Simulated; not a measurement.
Br2GeH2 (`[Br][GeH2][Br]`). Charge 0, multiplicity 1.

| atom | x (Å) | y (Å) | z (Å) |
| --- | --- | --- | --- |
| Br1 | 1.7670 | -0.1319 | 1.2753 |
| Ge2 | 0.0164 | 0.0447 | -0.1983 |
| Br3 | -1.9483 | -0.3620 | 0.9160 |
| H4 | 0.1868 | -1.0318 | -1.2710 |
| H5 | -0.0219 | 1.4810 | -0.7219 |

Problem. List the harmonic frequencies (cm⁻¹, unscaled) at PBE0-D4/def2-TZVP. (Estimate.)

Solution. The calculation gave: 98, 299, 326, 485, 630, 753, 845, 2183, 2200.

Problem. Is this a minimum?

Solution. Yes, all 9 modes are real.

Problem. Give the ideal-gas thermochemistry at 298.15 K and 1 bar (rigid rotor, harmonic oscillator; point group C2v, symmetry number 2).

Solution. Zero-point energy 46.8 kJ/mol; H(298) − E = 62.2 kJ/mol; entropy 324.3 J/(mol·K), of which translation 176.9, rotation 115.1, vibration 32.3; G(298) − E = -34.5 kJ/mol. Modes under 100 cm⁻¹ are hindered rotations or soft bends, so the harmonic entropy is rough.

Problem. And at 400, 500, 600, 800 and 1000 K?

Solution. 
```tsv
T (K)	H − E (kJ/mol)	S (J/mol/K)	G − E (kJ/mol)
400	69.7	346.0	-68.7
500	77.7	363.9	-104.2
600	86.2	379.3	-141.4
800	104.1	405.0	-219.9
1000	123.0	426.1	-303.1
```

Wall times of runs on this molecule (5 atoms): PBE0-D4/def2-TZVP relaxation, 11 s; PBE0-D4/def2-TZVP vibrational analysis, 32 s. They ran on 4 threads (processor not recorded). The program was a development build.
